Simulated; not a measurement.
Cost and result for the atomization energy of C3H10SSi, SMILES `CCS[SiH2]C` (15 atoms, 14 bonds).

Cartesian coordinates in Å:
```
C -1.4182 -1.8083 -0.8467
C -0.1631 -1.2001 -1.4361
S 1.0832 -0.7168 -0.1928
Si 0.2197 1.0766 0.5681
C 1.4869 1.8828 1.6732
H -1.9493 -1.0932 -0.2156
H -2.0973 -2.1236 -1.6444
H -1.1782 -2.6795 -0.2349
H 0.3534 -1.9195 -2.0748
H -0.3916 -0.3287 -2.0538
H -0.1487 1.9513 -0.5819
H -1.0319 0.8091 1.3315
H 1.7536 1.2214 2.5002
H 2.3943 2.1195 1.1145
H 1.0873 2.8089 2.0935
```

The species carries charge 0 and has multiplicity 1. The geometry is a stationary point of PBE0-D4/def2-TZVP. It is one conformer, not always the lowest. Program: an electronic-structure code. All runs use 2 threads of an AMD EPYC 7R13 on a shared host and a share of an NVIDIA H100 80 GB. Times are those of one run each, without the atoms' runs, and a repeat can differ threefold. Electronic energies, without spin–orbit coupling; frozen cores. CCSD(T)/CBS adds CCSD(T) − MP2 in def2-TZVPP to the MP2 limit, and its time is that of the two runs behind it. T1 = 0.010. B3LYP takes the VWN-RPA correlation (the form of Gaussian; ORCA's B3LYP/G).

CCSD(T)/CBS is a level of theory with its own doubt, some kJ/mol a heavy atom from the limit and from the frozen cores, so smaller differences don't rank the functionals.

```json
{"level": "PBE0-D4/def2-TZVPP", "functions": "317", "wall time": "2.1 s"}
{"level": "B3LYP-D4/def2-TZVPP (with forces)", "functions": "317", "wall time": "2.6 s"}
{"level": "PBE-D4/def2-TZVPP (with forces)", "functions": "317", "wall time": "2.7 s"}
{"level": "r2SCAN-D4/def2-TZVPP (with forces)", "functions": "317", "wall time": "2.9 s"}
{"level": "B2PLYP/def2-TZVPP", "functions": "317", "wall time": "3.9 s"}
{"level": "ωB97X-V/def2-TZVPP", "functions": "317", "wall time": "4.3 s"}
{"level": "MP2/def2-QZVPP", "functions": "611", "wall time": "4.4 s"}
{"level": "CCSD(T)/def2-TZVPP", "functions": "317", "wall time": "4.6 s"}
{"level": "ωB97M-V/def2-TZVPP (with forces)", "functions": "317", "wall time": "6 s"}
{"level": "CCSD(T)/CBS(def2)", "functions": "–", "wall time": "9 s"}
```

**Question.** What atomization energy does each give, and how far from CCSD(T)/CBS? (Estimate.)

**Answer.** The calculation gave: 
| level | atomization (kJ/mol) | difference from CCSD(T)/CBS | per bond |
| --- | --- | --- | --- |
| PBE0-D4/def2-TZVPP | 5446.4 | 9.4 | 0.7 |
| B3LYP-D4/def2-TZVPP (with forces) | 5433.0 | -4.0 | -0.3 |
| PBE-D4/def2-TZVPP (with forces) | 5489.3 | 52.3 | 3.7 |
| r2SCAN-D4/def2-TZVPP (with forces) | 5446.8 | 9.8 | 0.7 |
| B2PLYP/def2-TZVPP | 5368.9 | -68.1 | -4.9 |
| ωB97X-V/def2-TZVPP | 5454.9 | 17.9 | 1.3 |
| MP2/def2-QZVPP | 5412.4 | -24.6 | -1.8 |
| CCSD(T)/def2-TZVPP | 5310.1 | -126.9 | -9.1 |
| ωB97M-V/def2-TZVPP (with forces) | 5453.2 | 16.2 | 1.2 |
| CCSD(T)/CBS(def2) | 5437.0 | 0.0 | 0.0 |

The D4 term adds +53.3 kJ/mol with B3LYP and +28.2 kJ/mol with PBE0; it sums over pairs of atoms, weighted by their polarisabilities, and B3LYP, whose exchange is more repulsive, gets the larger term. From PBE to PBE0 (25 % exact exchange), in def2-TZVPP and without D4, the atomization energy moves by −37.9 kJ/mol: exact exchange takes away binding that semilocal exchange gives to molecules. In def2-TZVPP, CCSD(T) changes the Hartree–Fock value by +1198.9 kJ/mol (the triples alone add +62.1 kJ/mol) and MP2 changes it by +1226.7 kJ/mol; breaking electron pairs costs correlation energy, which Hartree–Fock lacks.
